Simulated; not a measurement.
Reactions of BrGeHO, SMILES `[OH][Ge][Br]`.

Isolated molecules relaxed with PBE0-D4/def2-TZVP; ΔE leaves out vibrations. CCSD(T)/CBS adds triple-zeta CCSD(T) − MP2 to the extrapolated MP2 energy (def2 sets, frozen cores). This one scheme is used for every species, atoms too. Functionals use def2-TZVPP. B3LYP here is the variant with VWN-RPA as its local correlation; programs differ in this. No spin–orbit coupling; open shells (•) take unrestricted orbitals. Spin–orbit coupling would lower the free atoms: a little for O; clearly for Br, Ge. def2 core potentials past Kr. Bonds to Br, Ge, In are less sure, by a few kJ/mol each and by 10 to 20 or more in all where they break to atoms, as the def2 sets lack core-valence functions. Scalar relativity is left out up to krypton. One conformer a species, not always the lowest.

```tsv
reaction	CCSD(T)/CBS(def2) (kJ/mol)
`[OH][Ge][Br]` + HBr → `[Br][Ge][Br]` + H₂O	?
`[OH][Ge][Br]` + CH₃OH → `C[O][Ge][OH]` + HBr	?
`[OH][Ge][Br]` → Br• + Ge• + H• + O•	1270
`[OH][Ge][Br]` + HCl → `[Cl][Ge][Br]` + H₂O	?
`[OH][Ge][Br]` + H₂ → `[OH][GeH]` + HBr	142
`[OH][Ge][Br]` + `[CH3][In]([Cl])[Cl]` → `[OH][Ge][Cl]` + `[CH3][In]([Cl])[Br]`	-12
`[OH][Ge][Br]` + NH₃ → `[NH2][Ge][OH]` + HBr	80
`[OH][Ge][Br]` + `CB(F)[SiH3]` → `[F][Ge][Br]` + `CB(O)[SiH3]`	-15
`[OH][Ge][Br]` + H₂O → `[OH][Ge][OH]` + HBr	57
`[OH][Ge][Br]` + H₂S → `[SH][Ge][Br]` + H₂O	-6
```

Fill in the missing values. (Estimate.)

The program gave: `[OH][Ge][Br]` + HBr → `[Br][Ge][Br]` + H₂O: -36.7 kJ/mol; `[OH][Ge][Br]` + CH₃OH → `C[O][Ge][OH]` + HBr: +44.5 kJ/mol; `[OH][Ge][Br]` + HCl → `[Cl][Ge][Br]` + H₂O: -27.3 kJ/mol.

Largest T1 diagnostic: 0.016, for `[OH][GeH]`.

Wall-clock times of runs on species here (2 to 11 atoms): PBE0-D4/def2-TZVPP single point (21 runs), 0.05 to 13 s each; PBE0-D4/def2-TZVP vibrational analysis (20 runs), 0.15 s to 3.6 min each. They ran on 2 to 4 threads of various AMD EPYC, Arm Neoverse and Intel Xeon processors (where recorded). Some hosts were shared, and the program was a development build.
